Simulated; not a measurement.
Reactions of C₃H₅N, SMILES `CC1C=N1`.

Computed with an electronic-structure code on PBE0-D4/def2-TZVP structures; ΔE is electronic, products minus reactants. CCSD(T)/CBS is the MP2 limit (def2-TZVPP, def2-QZVPP) plus CCSD(T) − MP2 in def2-TZVPP, frozen cores. This one scheme is used for every species, atoms too. No spin–orbit coupling; open shells (•) take unrestricted orbitals. Spin–orbit coupling would lower the free atoms: a little for C. def2 core potentials past Kr. Bonds to In are less sure, by a few kJ/mol each and by 10 to 20 or more in all where they break to atoms, as the def2 sets lack core-valence functions. Each species was taken in one conformer, which may not be the lowest.

Question: Order these by ΔE at CCSD(T)/CBS, lowest first. (An estimate is asked.)
A. `CC1C=N1` + `[NH2][In]([NH2])[OH]` → `C[O][In]([NH2])[NH2]` + `C1=NC1`
B. `CC1C=N1` → `CC=C=N`
C. `CC1C=N1` → `C1=NC1` + `[CH2]` (triplet)
D. `CC1C=N1` → 3 C• + 5 H• + N•
E. `CC1C=N1` → `CC1=CN1`
F. `CC1C=N1` + CH₃NH₂ → `CNC1C=N1` + CH₄
G. `CC1C=N1` + `C=C(O)O` → `C=C(O)OC` + `C1=NC1`
H. `CC1C=N1` → `C=CC=N`

Answer: H (-88.2 kJ/mol), B (-70.8 kJ/mol), F (-3.7 kJ/mol), G (+52.2 kJ/mol), A (+76.4 kJ/mol), E (+120.5 kJ/mol), C (+448.4 kJ/mol), D (+3614.0 kJ/mol).

Largest T1 diagnostic: 0.015, for `[NH2][In]([NH2])[OH]`.

Wall-clock times of runs on species here (3 to 12 atoms): PBE0-D4/def2-TZVPP single point (13 runs), 0.25 to 11 s each; PBE0-D4/def2-TZVP vibrational analysis (11 runs), 1.7 s to 7.2 min each. They ran on 2 to 4 threads of various AMD EPYC, Arm Neoverse and Intel Xeon processors (where recorded). Some hosts were shared with other jobs. The program was a development build.
